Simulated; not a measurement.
Ionisation ladder of actinium, from Ac44+ to Ac65+. Each ion is in the ground configuration listed by NIST, and IE = E(next ion) - E(this ion). Method: Dirac Kohn-Sham, relativistic LDA (MacDonald-Vosko exchange, VWN5 correlation), spin-unpolarised, spherical densities, finite nucleus; open shells fill j = l - 1/2 first; Fermi nuclear charge, rms radius 5.6697 fm; computed with a radial shooting solver on a logarithmic mesh with Libxc functionals.

species	configuration	E (hartree)	IE, Delta-SCF (eV)	-e(HOMO) (eV)	HOMO	<r> HOMO (bohr)	IE, NIST (eV)	kind	error (eV)
Ac44+	[Kr] 4d9	-24464.2799	2364.7	2330.7	4d5/2	0.336	2362	theory	+2.7
Ac45+	[Kr] 4d8	-24377.3778	2433.1	2398.8	4d5/2	0.334	2430	theory	+3.1
Ac46+	[Kr] 4d7	-24287.9628	2502.1	2467.5	4d5/2	0.332	2503	theory	-0.9
Ac47+	[Kr] 4d6	-24196.0134	2571.6	2536.7	4d5/2	0.330	2572	theory	-0.4
Ac48+	[Kr] 4d5	-24101.5086	2641.7	2606.6	4d5/2	0.328	2639	theory	+2.7
Ac49+	[Kr] 4d4	-24004.4277	2763.7	2727.5	4d3/2	0.319	2762	theory	+1.7
Ac50+	[Kr] 4d3	-23902.8654	2836.3	2799.9	4d3/2	0.317	2833	theory	+3.3
Ac51+	[Kr] 4d2	-23798.6319	2909.6	2872.9	4d3/2	0.315	2908	theory	+1.6
Ac52+	[Kr] 4d1	-23691.7069	2983.4	2946.4	4d3/2	0.313	2980	theory	+3.4
Ac53+	[Kr]	-23582.0705	3265.3	3229.7	4p3/2	0.326	3264	theory	+1.3
Ac54+	[Ar] 3d10 4s2 4p5	-23462.0745	3336.5	3300.9	4p3/2	0.324	3334	theory	+2.5
Ac55+	[Ar] 3d10 4s2 4p4	-23339.4592	3408.0	3372.3	4p3/2	0.323	3409	theory	-1.0
Ac56+	[Ar] 3d10 4s2 4p3	-23214.2162	3479.7	3443.8	4p3/2	0.321	3479	theory	+0.7
Ac57+	[Ar] 3d10 4s2 4p2	-23086.3400	3819.5	3780.7	4p1/2	0.297	3811	theory	+8.5
Ac58+	[Ar] 3d10 4s2 4p1	-22945.9742	3897.2	3858.4	4p1/2	0.295	3893	theory	+4.2
Ac59+	[Ar] 3d10 4s2	-22802.7539	4105.4	4067.8	4s1/2	0.300	4093	theory	+12.4
Ac60+	[Ar] 3d10 4s1	-22651.8820	4179.5	4142.9	4s1/2	0.299	4175	semi-emp.	+4.5
Ac61+	[Ar] 3d10	-22498.2876	6760.8	6679.3	3d5/2	0.141	6767	theory	-6.2
Ac62+	[Ar] 3d9	-22249.8313	6924.9	6842.6	3d5/2	0.140	6923	theory	+1.9
Ac63+	[Ar] 3d8	-21995.3464	7090.4	7007.4	3d5/2	0.140	7088	theory	+2.4
Ac64+	[Ar] 3d7	-21734.7792	7257.3	7173.6	3d5/2	0.139	7265	theory	-7.7
Ac65+	[Ar] 3d6	-21468.0768	7425.7	7341.3	3d5/2	0.138	7430	theory	-4.3

Reference values: NIST Atomic Spectra Database (exp. = measured, semi-emp. = semi-empirical, theory = theoretical value adopted there). The ionisation energy per charge of the ion left behind rises most, in proportion, at Ac61+ ([Ar] 3d10), from 68.517 to 109.05 eV. Spin polarisation and multiplet splitting are left out, so open shells lie too high by an amount that depends on their filling.

Beside tabulated values, note that spin-unpolarised runs miss the spin-polarisation part of the exchange energy of open shells.

Run times: 23 timed runs behind this took 0.06 to 0.09 s of wall time each (median 0.08 s), on one thread (processor not recorded).
